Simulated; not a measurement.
Program: an electronic-structure code. Geometries: PBE0-D4/def2-TZVP. ΔE: electronic, gas phase. CBS: MP2 limit from def2 TZ/QZ plus the TZ coupled-cluster correction, frozen cores. Functionals use def2-TZVPP. B3LYP here is the variant with VWN-RPA as its local correlation; programs differ in this. Elements past krypton have def2 core potentials. For Hf outer-core shells are correlated without core-valence functions, which leaves a few kJ/mol of doubt a bond. One conformer a species, not always the lowest.

`C=CCCC` + `C[N](C)[Hf]([OH])([Cl])[N](C)C` → `C[O][Hf]([Cl])([N](C)C)[N](C)C` + `C=CCC`  (substitution at a C–C bond)

`C=CCCC`:

Z-matrix (Å, degrees):
```
C
C 1 1.491
C 1 1.526 2 112.9
H 1 1.095 2 109.7 3 -122.7
H 1 1.098 2 109.3 3 120.8
C 2 1.326 1 125.2 3 119.3
H 2 1.089 1 115.9 3 -59.7
C 3 1.518 1 112.7 2 178.0
H 3 1.095 1 108.9 2 -59.6
H 3 1.096 1 109.2 2 55.8
H 6 1.084 2 121.7 1 -179.4
H 6 1.086 2 121.3 1 0.8
H 8 1.092 3 111.5 1 179.8
H 8 1.094 3 111.1 1 59.7
H 8 1.094 3 111.1 1 -60.0
```

`C[N](C)[Hf]([OH])([Cl])[N](C)C`:

Z-matrix (Å, degrees):
```
Hf
O 1 1.932
N 1 2.025 2 111.4
C 1 2.947 2 134.5 3 -119.8
C 1 2.949 2 97.8 3 23.3
Cl 1 2.397 2 112.5 3 120.5
C 1 3.155 2 88.3 3 -115.5
C 1 3.172 2 119.3 3 -20.1
N 1 2.016 2 108.4 3 -116.4
H 2 0.953 1 150.6 3 -18.2
H 4 1.099 1 124.2 2 -74.6
H 4 1.100 1 125.8 2 86.8
H 4 1.098 1 73.1 2 -173.9
H 5 1.100 1 125.0 2 -42.3
H 5 1.098 1 72.9 2 57.0
H 5 1.099 1 125.2 2 155.5
H 7 1.099 1 123.9 2 110.4
H 7 1.099 1 122.2 2 -101.7
H 7 1.092 1 81.7 2 4.3
H 8 1.100 1 122.9 2 -2.9
H 8 1.100 1 123.2 2 144.6
H 8 1.092 1 82.3 2 -109.0
```

`C[O][Hf]([Cl])([N](C)C)[N](C)C`:

```xyz
25

C     0.594   -3.428    0.050
O     0.131   -2.171    0.418
Hf   -0.006   -0.308    0.852
Cl    0.203    0.081    3.210
N     1.450    0.752   -0.084
C     2.805    0.369    0.238
C     1.390    1.824   -1.040
N    -1.766    0.389    0.150
C    -2.817   -0.244   -0.602
C    -2.065    1.760    0.500
H     1.487   -3.351   -0.579
H    -0.176   -3.966   -0.513
H     0.845   -4.020    0.936
H     2.823   -0.451    0.969
H     3.358    0.025   -0.649
H     3.370    1.200    0.684
H     0.353    2.083   -1.265
H     1.878    1.551   -1.988
H     1.891    2.729   -0.666
H    -3.764   -0.255   -0.044
H    -3.004    0.278   -1.552
H    -2.553   -1.277   -0.834
H    -1.251    2.204    1.089
H    -2.199    2.389   -0.391
H    -2.976    1.837    1.109
```

`C=CCC`:

Z-matrix (Å, degrees):
```
C
C 1 1.492
C 1 1.525 2 112.5
H 1 1.094 2 109.5 3 122.8
H 1 1.097 2 109.0 3 -120.9
C 2 1.325 1 125.3 3 -120.1
H 2 1.090 1 115.8 3 59.0
H 3 1.093 1 111.1 2 -58.0
H 3 1.092 1 111.2 2 -178.0
H 3 1.092 1 110.9 2 61.6
H 6 1.086 2 121.3 1 -0.7
H 6 1.084 2 121.7 1 179.5
```

```
             level  ΔE (kcal/mol)  difference from CCSD(T)/CBS
       LDA (SPW92)           11.6                         -0.3
         r2SCAN-D4           10.8                         -1.1
            B97M-V           10.5                         -1.4
        r2SCANh-D4           11.0                         -0.9
           ωB97X-V           10.6                         -1.3
           ωB97M-V           11.3                         -0.6
          PBE-QIDH           11.6                         -0.3
            revPBE            9.7                         -2.2
             B3LYP            9.4                         -2.5
           r2SCANh           11.1                         -0.8
           LC-ωPBE           11.5                         -0.4
      MP2/def2-SVP           10.1                         -1.8
     CCSD/def2-SVP            8.7                         -3.2
    MP2/def2-TZVPP           11.9                          0.0
SCS-MP2/def2-TZVPP           10.7                         -1.2
SCS-MP2/def2-QZVPP           11.4                         -0.5
       CCSD(T)/CBS           11.9                            0
```

Largest T1 diagnostic among the species: 0.014.

Leaving LDA and LC-ωPBE aside and taking each functional with its dispersion term where it has one, the values, not all of them listed here, spread over 2.5 kcal/mol, from BLYP-D4 to PBE-QIDH. LDA lies +1.3 kcal/mol from PBE without D4. From BLYP to BHLYP (50 % exact exchange), in def2-TZVPP and without D4, ΔE moves by +1.3 kcal/mol.

CCSD(T)/CBS has its own doubt, a few kJ/mol and more with outer-core shells, so smaller differences from it don't rank the levels.

Wall times of runs on species here (12 to 25 atoms): BLYP-D4/def2-TZVPP single point (4 runs), 1.6 to 22 s each on 2 to 4 threads, plus one NVIDIA H100 GPU for 2 of the runs; PBE0-D4/def2-TZVPP single point (4 runs), 1.9 to 16 s each on 2 to 4 threads, plus one NVIDIA H100 GPU for 2 of the runs; LC-wPBE/def2-TZVPP single point (3 runs), 3.1 to 14 s each on 2 to 4 threads, plus one NVIDIA H100 GPU for 2 of the runs; wB97X-V/def2-TZVPP single point (4 runs), 4.1 to 27 s each on 2 to 4 threads, plus one NVIDIA H100 GPU for 2 of the runs; PBE0-D4/def2-TZVP relaxation (4 runs), 19 s to 5.1 min each on 2 to 4 threads, plus one NVIDIA H100 GPU for 3 of the runs; PBE0-D4/def2-TZVP vibrational analysis, 1.8 min on 2 threads. The processor was AMD EPYC 7R13 (where recorded). Some hosts and some GPUs were shared, and the program was a development build.
